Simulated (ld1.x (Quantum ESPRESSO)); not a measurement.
# Pseudopotential generation for technetium: ultrasoft, Wu–Cohen, scalar-relativistic.

technetium, ultrasoft, made with ld1.x (Quantum ESPRESSO) 7.5 (Wu–Cohen, scalar-relativistic). Core [Kr], reference 4d5 5s2 5p0. Waves: 5s (bound): rcut 2.05, rcutus 2.75 bohr; 5s channel at 1.15 Ry: rcut 2.05, rcutus 2.75 bohr; 5p (bound, empty): rcut 3.20, rcutus 3.50 bohr; 5p channel at 0.35 Ry: rcut 3.20, rcutus 3.50 bohr; 4d (bound): rcut 1.30, rcutus 1.70 bohr; 4d channel at 0.65 Ry: rcut 1.30, rcutus 1.70 bohr. Local part: all-electron potential smoothed inside 1.55 bohr (lloc = -1). Core correction: Bessel-smoothed model core, default radius (core density twice the valence density). Augmentation charge: PSQ, radius 1.15 bohr.

All-electron outer shells of the reference configuration (Wu–Cohen, scalar-relativistic, ld1.x):

```json
{"shell": "4s", "level (eV)": "-73.35", "outermost node (bohr)": "0.50", "outermost maximum (bohr)": "0.95"}
{"shell": "4p", "level (eV)": "-45.31", "outermost node (bohr)": "0.51", "outermost maximum (bohr)": "1.03"}
{"shell": "4d", "level (eV)": "-6.66", "outermost node (bohr)": "0.50", "outermost maximum (bohr)": "1.27"}
{"shell": "5s", "level (eV)": "-5.09", "outermost node (bohr)": "1.28", "outermost maximum (bohr)": "2.72"}
{"shell": "5p", "level (eV)": "-1.36", "outermost node (bohr)": "1.45", "outermost maximum (bohr)": "3.63"}
```

(1) Does this generation succeed?

Answers

(1) No. ld1.x (Quantum ESPRESSO) 7.5 stopped with "chargeps: negative rho": the spherical valence density built from the smooth waves and the augmentation charge turned negative at some radius.

Cost: the calculation behind this lasted 0.12 s of wall time on one thread (processor not recorded).
